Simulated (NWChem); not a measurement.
```csv
,SMILES,formula,geometry optimised at
A,N[SeH],NH3Se,PBE0-D3(BJ)/def2-TZVP
B,[Cl][Ga],"GaCl, singlet",B3LYP/6-31G* (spherical d)
C,[F][Mg][OH],MgHOF,PBE0/def2-SVP
D,[F][BiH2],BiH2F,PBE-D3(BJ)/def2-SVP
```

Q: Rank by vertical ionisation energy (ΔSCF), lowest first, as NWChem gives it at B3LYP/def2-TZVP; def2 core potentials past Kr. Flexible species stand in one conformer each, which need not be the lowest.

A: A (9.35 eV), B (9.98 eV), D (10.50 eV), C (11.22 eV)
